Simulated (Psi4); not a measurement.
The Psi4 input:
```
memory 2 GB

molecule {
0 1
  B     1.21473670   -0.02019325    0.73757767
  Cl    0.11798235    0.44904454    1.96381279
  H     2.35787267   -0.13120691    0.96457739
  O     0.83427077   -0.19963522   -0.53487358
  C    -0.41042839   -0.32932320   -1.08964944
  C    -0.49796870    0.39054885   -2.40170389
  O    -1.26666194   -0.98565561   -0.58250026
  H    -1.45963502    0.19489023   -2.86593299
  H     0.30982656    0.05931489   -3.05021607
  H    -0.37793578    1.45918350   -2.23402337
}

set basis def2-svpd
set freeze_core true

energy('mp2')
print_variables()
```

Q: What is the computed MP2 correlation energy (MP2/def2-SVPD (Psi4))?

A: -0.8827 Eh

Q: Estimate the total energy that MP2/def2-SVPD returns for this input.

A: -712.6404 Eh

Q: What is the computed nuclear repulsion energy (MP2/def2-SVPD)?

A: 268.7194 Eh

Q: Estimate the number of basis functions that MP2/def2-SVPD returns for this input.

A: 165
